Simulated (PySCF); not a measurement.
Compound: C3H10O2Si.
Atom-mapped SMILES: `[CH3:1][CH2:2][O:3][Si@@H:4]([CH3:5])[OH:6]` (hydrogens: H7, H8, H9 on C1; H10, H11 on C2; H12 on Si4; H13, H14, H15 on C5; H16 on O6)

Structure used (GFN2-xTB), in Å, numbered top down from 1:
```xyz
16
C3H10O2Si angstrom
C      2.6127   -0.1063    0.0562
C      1.2156   -0.4677   -0.4255
O      0.3301    0.5690   -0.1125
Si    -1.2829    0.6213   -0.3361
C     -2.2128   -0.7657    0.5608
O     -1.7275    2.0320    0.3288
H      3.3056   -0.9106   -0.1753
H      2.6025    0.0586    1.1304
H      2.9488    0.8057   -0.4304
H      0.8798   -1.3961    0.0519
H      1.2188   -0.6285   -1.5107
H     -1.5817    0.6145   -1.7727
H     -3.2852   -0.6647    0.4353
H     -1.9300   -1.7441    0.1816
H     -2.0074   -0.7515    1.6281
H     -1.0938    2.7429    0.3786
```

Computed with PySCF 2.14.0, density-fitted response routines, TDDFT PBE0/def2-SVPD, vertical, gas phase, core orbitals frozen in the response.

Ground-to-excited transition dipoles (e·a0, same axes as the geometry; the sign carries no meaning), for the states with f of 0.002 or more among the lowest 6:

```csv
state,E (eV),μx,μy,μz
S1,7.292,-0.078,-0.052,0.075
S2,7.425,0.019,0.132,0.136
S3,7.873,-0.366,-0.212,0.283
S4,7.973,0.234,0.028,-0.018
S5,8.206,-0.072,-0.158,-0.030
S6,8.270,0.161,0.104,0.030
```

Question: Work out the oscillator strengths.

Answer: f = (2/3) ΔE |μ|² with ΔE in hartree (27.2114 eV).

```tsv
state	|μ|² (au)	|μ| (D)	f
S1	0.014	0.30	0.003
S2	0.036	0.48	0.007
S3	0.259	1.29	0.050
S4	0.056	0.60	0.011
S5	0.031	0.45	0.006
S6	0.038	0.49	0.008
```

Question: Which bond between heavy atoms lies closest to the direction of the S3 transition dipole?

Answer: Si4–C5, at 23° from it; next O3–Si4 at 51°.

Question: What angle do the transition dipoles of S3 and S4 make?

Answer: |cos θ| = |μa·μb| / (|μa| |μb|) = 0.80, so θ ≈ 36° (taken between 0 and 90°, since the signs are arbitrary).

Question: What peak molar absorption coefficient would the strongest computed level give as a lone Gaussian band 0.5 eV wide at half height?

Answer: ε(max) = 2.175×10⁸ f / FWHM, with the width in cm⁻¹. S3: 2.175×10⁸ × 0.0500 / 4033 ≈ 2700 L mol⁻¹ cm⁻¹.

One conformer stands for the species.

Without π bonds the low states may be Rydberg-like; a valence basis with one diffuse set may place them up to an eV too high.

Cost: the TDDFT PBE0/def2-SVPD run behind this (16 atoms in its input) needed 76 s on one thread (processor not recorded).
